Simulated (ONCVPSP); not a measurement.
# Scattering properties, ONCV potential for uranium (U)

```json
{
  "Element": "uranium (U)",
  "Generator": "ONCVPSP 4.0.1",
  "Type": "optimised norm-conserving Vanderbilt (ONCV)",
  "Functional": "PBE",
  "Relativity": "scalar-relativistic",
  "Frozen core": "[Xe] 4f14 5d10",
  "Valence charge": "14",
  "Reference configuration": "5f3 6s2 6p6 6d1 7s1 (charge +1)",
  "Partial waves": "6s+7s: rc 2.38 bohr, ncon 4, nbas 7, qcut 5.1 1/bohr, 2 projectors; 6p: rc 2.90 bohr, ncon 4, nbas 8, qcut 6.9 1/bohr, 2 projectors, debl 3.1 Ha; 6d: rc 4.64 bohr, ncon 4, nbas 9, qcut 3.4 1/bohr, 2 projectors, debl 2.2 Ha; 5f: rc 2.32 bohr, ncon 3, nbas 7, qcut 7.9 1/bohr, 1 projector",
  "Local potential": "polynomial inside 1.86 bohr (lpopt 3, dvloc0 4 Ha)",
  "Core correction": "Teter function, fcfact 3.75, rcfact 1.6"
}
```

The phase is arctan(r·R′/R) of the radial function R(r), unwrapped; energies in Ha, scanned from -3 to 5 Ha. A pole is an energy at which the radial function vanishes at the test radius. The pseudo phase is shifted by a multiple of π to meet the all-electron one at the reference energy, and phase errors are pseudo minus all-electron; the curves can meet again beyond the range given. Levels narrower than the energy grid can be missing from the lists of poles.

```
channel  radius (bohr)  reference energy (Ha)      poles, all-electron            poles, pseudo  unbroken range about the reference energy with phases within 0.05 rad  phase error 1 Ha above the reference energy (rad)
      s           2.42                  -0.34              -1.79, 2.98              -1.79, 2.87                                                              below 4.1                                             -0.003
      p           2.94                  -1.08              -0.94, 2.11              -0.94, 2.11                                                              below 3.8                                             -0.002
      d           4.72                  -0.29  -0.23, 0.75, 2.35, 4.54  -0.23, 0.83, 2.38, 3.85                                                              below 0.1                                             +0.027
      f           2.36                  -0.34              -0.14, 3.40              -0.14, 4.86                                                              below 0.3                                             +0.140
```

Phases in the p channel:

```
E (Ha)  all-electron  pseudo
 -2.98         1.381   1.381
 -2.76         1.368   1.368
 -2.54         1.352   1.352
 -2.32         1.331   1.331
 -2.10         1.303   1.303
 -1.88         1.260   1.260
 -1.66         1.184   1.184
 -1.44         0.981   0.980
 -1.22        -0.384  -0.385
 -1.00        -1.491  -1.491
 -0.78        -1.688  -1.688
 -0.56        -1.800  -1.800
 -0.34        -1.915  -1.916
 -0.12        -2.094  -2.096
  0.10        -2.474  -2.478
  0.32        -3.314  -3.322
  0.54        -4.034  -4.037
  0.76        -4.332  -4.333
  0.98        -4.472  -4.473
  1.20        -4.554  -4.554
  1.42        -4.608  -4.608
  1.64        -4.648  -4.648
  1.86        -4.681  -4.681
  2.08        -4.709  -4.709
  2.30        -4.735  -4.735
  2.52        -4.761  -4.762
  2.74        -4.790  -4.790
  2.96        -4.824  -4.825
  3.18        -4.868  -4.871
  3.40        -4.934  -4.941
  3.62        -5.053  -5.074
  3.84        -5.339  -5.426
  4.06        -6.270  -6.565
  4.28        -7.217  -7.338
  4.50        -7.508  -7.564
  4.72        -7.626  -7.662
  4.94        -7.690  -7.718
```

Cost: the ONCVPSP run behind this took 12 s on one thread (processor not recorded).
